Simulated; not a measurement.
Consider the cleavage of the Si–Ge bond: `ClC[SiH2][GeH3]` + CH₃NH₂ → `CN[SiH2]CCl` + GeH₄.

Isolated molecules relaxed with PBE0-D4/def2-TZVP; ΔE leaves out vibrations. CBS: MP2 limit from def2 TZ/QZ plus the TZ coupled-cluster correction, frozen cores. For Ge outer-core shells are correlated without core-valence functions, which leaves a few kJ/mol of doubt a bond. Scalar relativity is left out up to krypton. Each species was taken in one conformer, which may not be the lowest.

```
          species  MP2/def2-TZVPP energy (Eh)
`ClC[SiH2][GeH3]`                 -2866.53379
           CH₃NH₂                   -95.66064
    `CN[SiH2]CCl`                  -884.25260
             GeH₄                 -2077.95788
```

Task: Work out ΔE.

Result: ΔE = (-884.25260) + (-2077.95788) − (-2866.53379) − (-95.66064) = -0.01605 Eh = -42.1 kJ/mol. CCSD(T)/CBS gives -36.6 kJ/mol.

Largest T1 diagnostic among the species: 0.012.

From PBE to PBE0 (25 % exact exchange), in def2-TZVPP and without D4, ΔE moves by −4.3 kJ/mol. In def2-TZVPP, CCSD(T) changes the Hartree–Fock value by +13.9 kJ/mol (the triples alone add +1.3 kJ/mol) and MP2 changes it by +9.6 kJ/mol.

Wall times of runs on species here (5 to 13 atoms): PBE0-D4/def2-TZVPP single point (4 runs), 0.7 to 4.4 s each; CCSD(T)/def2-TZVPP single point (4 runs), 2.8 s to 4.4 min each. They ran on 2 to 4 threads of Arm Neoverse V1 (where recorded). Some hosts were shared, and the program was a development build.
